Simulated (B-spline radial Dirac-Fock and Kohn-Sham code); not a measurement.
# X-ray lines that fill the L1 vacancy in Es⁴⁺

System: Es⁴⁺, configuration [Rn] 5f9.

Input of the calculation (task.json; shells as n, l, electrons):

```json
{"items": [{
  "Z": 99,
  "q": 4,
  "cfg": [[1, 0, 2], [2, 0, 2], [2, 1, 6], [3, 0, 2], [3, 1, 6], [3, 2, 10], [4, 0, 2], [4, 1, 6], [4, 2, 10], [4, 3, 14], [5, 0, 2], [5, 1, 6], [5, 2, 10], [5, 3, 9], [6, 0, 2], [6, 1, 6]],
  "A": 252,
  "rrms": 5.8505,
  "do": ["binding", "quiet", "decay"],
  "holes": ["K", "L1", "L2", "L3", "M1", "M2", "M3", "M4", "M5", "N1", "N2", "N3", "N4", "N5", "N6", "N7"]
}]}
```

Command: `python xray_run.py task.json out`

Model: one-electron (LDA, Dirac) transition rates at Dirac-Fock energies. Program: an atomic code on a B-spline grid.

| line | multipole | energy (eV) | width (meV) | share (%) |
| --- | --- | --- | --- | --- |
| L1-L3 | E1 | 6409.3 | 298 | 8.29 |
| Lβ4 | E1 | 20224.9 | 1300 | 36.1 |
| Lβ3 | E1 | 21522.2 | 917 | 25.5 |
| L1-M4 | E2 | 22172.5 | 70.2 | 1.95 |
| L1-M5 | E2 | 22420.9 | 104 | 2.89 |
| Lγ2 | E1 | 25098.2 | 358 | 9.94 |
| Lγ3 | E1 | 25451.7 | 303 | 8.42 |
| L1-N4 | E2 | 25758.6 | 12.5 | 0.348 |
| L1-N5 | E2 | 25821.7 | 20.2 | 0.562 |
| L1-O2 | E1 | 26435.0 | 94.6 | 2.63 |
| Lγ4 | E1 | 26524.4 | 81.9 | 2.28 |
| L1-O4 | E2 | 26646.6 | 2.55 | 0.0708 |
| L1-O5 | E2 | 26660.1 | 4.17 | 0.116 |
| L1-P2 | E1 | 26763.9 | 18.0 | 0.501 |
| L1-P3 | E1 | 26780.5 | 14.8 | 0.410 |

The listed lines hold 100.0 % of the radiative rate. The radiative width is 3.60 eV in the length form and 3.63 eV in the velocity form; the two differ because the transition energies are not eigenvalue differences of the potential that gave the orbitals.
